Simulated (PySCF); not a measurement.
Mapped SMILES: `[CH3:1][N:2]1[CH2:3][CH2:4][CH2:5][c:6]2[cH:7][cH:8][cH:9][cH:10][c:11]21` (H(Xn): hydrogen on atom n).

One averaged value for each set of equivalent atoms, non-relativistic Hamiltonian, in vacuum, a single conformation. σ from GIAO-PBE0/pcSseg-1; PBE0-D3(BJ)/def2-SVP structure; PySCF 2.14.0 with density-fitted response routines.

Referencing at the same level of theory: $^{13}$C (184.41 ppm) vs TMS.

Do the $^{13}$C shifts follow the atomic charges (in e)? Tabulate both.

Results:


```tsv
atoms	hybridisation	δ (ppm)	σ para (ppm)	Hirshfeld	IAO	Mulliken	ESP-fitted
C11	sp2	148.9	-215	+0.04	+0.09	+0.44	+0.14
C7	sp2	134.5	-199	-0.06	-0.15	-0.06	-0.27
C9	sp2	133.0	-202	-0.06	-0.14	-0.07	-0.17
C6	sp2	123.8	-201	-0.02	-0.05	-0.35	+0.10
C8	sp2	121.0	-192	-0.08	-0.19	-0.08	-0.17
C10	sp2	113.8	-185	-0.08	-0.21	-0.16	-0.29
C3	sp3	52.7	-113	-0.02	-0.14	+0.02	-0.08
C1	sp3	39.2	-99	-0.06	-0.30	-0.07	-0.41
C5	sp3	30.3	-91	-0.07	-0.26	-0.09	-0.15
C4	sp3	24.4	-87	-0.07	-0.25	-0.21	-0.07
```

Correlation coefficients of δ with charge over these carbons: Hirshfeld +0.36, IAO +0.71, Mulliken +0.29, ESP-fitted +0.28; with the paramagnetic shielding -1.00. Among the 6 sp2 carbons alone: Hirshfeld +0.80, IAO +0.79, Mulliken +0.81, ESP-fitted +0.52. With so few points, grouped by hybridisation, these coefficients are fragile. Charge is one influence among several: hybridisation and low-lying excitations act through the paramagnetic term.

Shifts are as computed. Against solution values, carbons near 30 ppm lie about +2 ppm off and those near 130 ppm about +5 ppm. Of 1211 compounds with measured shifts, 218 miss one by over three times the rms of a fit or turn the order of signals round; such compounds aren't used in these exercises.

Cost: the PBE0/pcSseg-1 NMR shielding run behind this (24 atoms in its input) took 77 s of wall time on 2 threads of AMD EPYC, with a peak memory of 1.9 GiB. The host was shared with other jobs, which can slow a run.
